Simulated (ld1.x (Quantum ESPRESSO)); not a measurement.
PBE PAW dataset for lutetium (Lu), scalar-relativistic all-electron reference.

ld1.x (Quantum ESPRESSO) 7.5 was run on this input:

```
&input
   title='Lu', zed=71., rel=1, dft='PBE', iswitch=3,
   config='[Xe] 4f14 5d1 6s0 6p0',
   nld=4, rlderiv=3.55, eminld=-8.0, emaxld=5.0, deld=0.04
 /
 &inputp
   pseudotype=3, lpaw=.true., tm=.true., lloc=-1, rcloc=0.85,
   nlcc=.true., rcore=0.55,
   which_augfun='PSQ', rmatch_augfun_nc=.true.,
   file_pseudopw='Lu.UPF', file_wfcaegen='ae.wfc', file_wfcncgen='nc.wfc', file_beta='beta', file_chi='chi', file_wfcusgen='us.wfc'
 /
8
5S  1  0   2.00   0.00  1.50  1.70  0.0
6S  2  0   0.00   0.00  1.50  1.70  0.0
5P  2  1   6.00   0.00  1.80  2.25  0.0
6P  3  1   0.00   0.00  1.80  2.25  0.0
5D  3  2   1.00   0.00  2.65  3.25  0.0
5D  3  2   0.00  -0.35  2.65  3.25  0.0
4F  4  3  14.00   0.00  0.80  1.10  0.0
4F  4  3   0.00   0.35  0.80  1.10  0.0
 &test
   configts(1)='4f14 5s2 5p6 5d1 6s0 6p0'
 /
```

Command:

```bash
ld1.x < Lu.in > Lu.out
```

Output (shortened: banner, matrices, multipoles, cross overlaps and the repeated all-electron block are left out):

```
Program LD1 v.7.5
     --------------------------- All-electron run ----------------------------

     Lu
     scalar relativistic calculation

     atomic number is 71.00
     dft =PBE   lsd =0 sic =0 latt =0  beta=0.20 tr2=1.0E-14
     Exchange-correlation= PBE
                           (   1   4   3   4   0   0   0)
     mesh =1271 r(mesh) = 100.71756 a.u. xmin = -7.00 dx = 0.01250
     1 Ry =  13.60569312 eV, c = 137.03599908

     n l     nl                  e(Ry)          e(Ha)          e(eV)
     1 0     1S 1( 2.00)     -4649.6244     -2324.8122    -63261.3629
     2 0     2S 1( 2.00)      -792.3661      -396.1831    -10780.6904
     2 1     2P 1( 6.00)      -697.1369      -348.5684     -9485.0301
     3 0     3S 1( 2.00)      -180.4022       -90.2011     -2454.4973
     3 1     3P 1( 6.00)      -151.8303       -75.9151     -2065.7560
     4 0     4S 1( 2.00)       -36.7784       -18.3892      -500.3958
     4 1     4P 1( 6.00)       -27.4055       -13.7028      -372.8709
     3 2     3D 1(10.00)      -117.5544       -58.7772     -1599.4089
     5 0     5S 1( 2.00)        -5.5692        -2.7846       -75.7726
     5 1     5P 1( 6.00)        -3.4054        -1.7027       -46.3323
     4 2     4D 1(10.00)       -15.1855        -7.5927      -206.6091
     4 3     4F 1(14.00)        -1.7868        -0.8934       -24.3106
     5 2     5D 1( 1.00)        -1.1071        -0.5536       -15.0630
     6 0     6S 1( 0.00)        -1.2110        -0.6055       -16.4760
     6 1     6P 1( 0.00)        -0.8377        -0.4189       -11.3978

     final scf error:  4.5E-15 reached in  31 iterations

     Etot =  -29125.180370 Ry,  -14562.590185 Ha, -396268.266269 eV

     Ekin =   31829.343243 Ry,   15914.671622 Ha,  433060.276473 eV
     Encl =  -71703.115725 Ry,  -35851.557863 Ha, -975570.588519 eV
     Eh   =   11348.245265 Ry,    5674.122632 Ha,  154400.742555 eV
     Exc  =    -599.653153 Ry,    -299.826576 Ha,   -8158.696778 eV

     normalization and overlap integrals

     s(1S/1S) =  1.000000  <r> =   0.0193  <r2> =    0.0005  r(max) =   0.0121
     s(2S/2S) =  1.000000  <r> =   0.0818  <r2> =    0.0079  r(max) =   0.0689
     s(2P/2P) =  1.000000  <r> =   0.0729  <r2> =    0.0065  r(max) =   0.0564
     s(3S/3S) =  1.000000  <r> =   0.2126  <r2> =    0.0517  r(max) =   0.1969
     s(3P/3P) =  1.000000  <r> =   0.2123  <r2> =    0.0523  r(max) =   0.1920
     s(4S/4S) =  1.000000  <r> =   0.4779  <r2> =    0.2579  r(max) =   0.4437
     s(4P/4P) =  1.000000  <r> =   0.5078  <r2> =    0.2935  r(max) =   0.4664
     s(3D/3D) =  1.000000  <r> =   0.1925  <r2> =    0.0434  r(max) =   0.1572
     s(5S/5S) =  1.000000  <r> =   1.1706  <r2> =    1.5432  r(max) =   1.0380
     s(5P/5P) =  1.000000  <r> =   1.3880  <r2> =    2.1909  r(max) =   1.1910
     s(4D/4D) =  1.000000  <r> =   0.5475  <r2> =    0.3481  r(max) =   0.4782
     s(4F/4F) =  1.000000  <r> =   0.7219  <r2> =    0.6908  r(max) =   0.4664
     s(5D/5D) =  1.000000  <r> =   2.2679  <r2> =    6.0850  r(max) =   1.7329
     s(6S/6S) =  1.000000  <r> =   3.1254  <r2> =   10.9366  r(max) =   2.7866
     s(6P/6P) =  1.000000  <r> =   3.9082  <r2> =   17.0989  r(max) =   3.4897

     ------------------------ End of All-electron run ------------------------

     --------------------- Generating PAW atomic setup --------------------

      Generating local potential from pseudized AE potential:
      Matching radius rcloc =   0.8500

      Local pseudo, rcloc= 0.850 Estimated cut-off energy=    34.01 Ry

      Computing core charge for nlcc:

       r > 0.56 : true rho core
       r < 0.56 : rho core = a sin(br)/r    a= 105.94  b=   4.37

      Integrated core pseudo-charge :  21.07
      Wfc-us  5S rcutus= 1.711  Estimated cut-off energy=    18.32 Ry
      Wfc-us  6S rcutus= 1.711  Estimated cut-off energy=    35.97 Ry
      Wfc-us  5P rcutus= 2.253  Estimated cut-off energy=    16.88 Ry
      Wfc-us  6P rcutus= 2.253  Estimated cut-off energy=    31.62 Ry
      Wfc-us  5D rcutus= 3.278  Estimated cut-off energy=    11.00 Ry
      Wfc-us  5D rcutus= 3.278  Estimated cut-off energy=    19.40 Ry
      Wfc-us  4F rcutus= 1.091  Estimated cut-off energy=   133.43 Ry
      Wfc-us  4F rcutus= 1.091  Estimated cut-off energy=   191.51 Ry

     Required augmentation: PSQ   radius:    3.250000
      Problem with multipole  6  2:  6  2 l3=  4     -0.0000209

     Q pseudized with Bessel functions
     Expected ecutrho=     948.4666 due to l1=  2   l2=  3

     Estimated PAW energy =-1078.324964 Ryd

     ------------------- End of pseudopotential generation -------------------

     Computing logarithmic derivative in   3.55583
     Computing logarithmic derivative in   3.55583
     Computing the partial wave expansion
     R is outside the sphere for l=    0 j= 0.00
     R is outside the sphere for l=    0 j= 0.00
     R is outside the sphere for l=    1 j= 0.00
     R is outside the sphere for l=    1 j= 0.00
     R is outside the sphere for l=    2 j= 0.00
     R is outside the sphere for l=    2 j= 0.00
     R is outside the sphere for l=    3 j= 0.00
     R is outside the sphere for l=    3 j= 0.00

     ---------------------- Testing the pseudopotential ----------------------

     Lu
     scalar relativistic calculation

     atomic number is 71.00   valence charge is 25.00
     dft = SLA  PW   PBX  PBC   lsd =0 sic =0 latt =0  beta=0.20 tr2=1.0E-14
     mesh =1271 r(mesh) = 100.71756 xmin = -7.00 dx = 0.01250

     n l     nl             e AE (Ry)        e PS (Ry)    De AE-PS (Ry)
     4 3     4F   1(14.00)       -1.78679       -1.78680        0.00001
     1 0     5S   1( 2.00)       -5.56918       -5.56918        0.00000
     2 1     5P   1( 6.00)       -3.40536       -3.40536        0.00000
     3 2     5D   1( 1.00)       -1.10711       -1.10711        0.00000
     2 0     6S   1( 0.00)       -1.21097       -1.21096       -0.00001
     3 1     6P   1( 0.00)       -0.83773       -0.83772       -0.00000

     eps = 9.2E-16  iter =  6

     Etot =  -29125.180370 Ry,  -14562.590185 Ha, -396268.266269 eV
     Etotps = -1078.324962 Ry,    -539.162481 Ha,  -14671.358521 eV

     Ekin =     982.504845 Ry,     491.252423 Ha,   13367.659417 eV
     Encl =   -1964.503688 Ry,    -982.251844 Ha,  -26728.434315 eV
     Ehrt =     503.327020 Ry,     251.663510 Ha,    6848.112977 eV
     Ecxc =    -599.653140 Ry,    -299.826570 Ha,   -8158.696599 eV
     (Ecc =     -77.716310 Ry,     -38.858155 Ha,   -1057.384259 eV)

     ---------------------- End of pseudopotential test ----------------------
```

The ghost test of this file was not conclusive. Its overlap operator is not positive definite in a basis up to 400 Ry (lowest eigenvalue s -0.50, p -0.66, d -4.31), so the file is unfit for use: the generalised eigenproblem breaks down once the basis is large enough, and its test numbers describe a broken file.

Generation and configuration tests took about 1.3 s on one core of a shared server CPU.
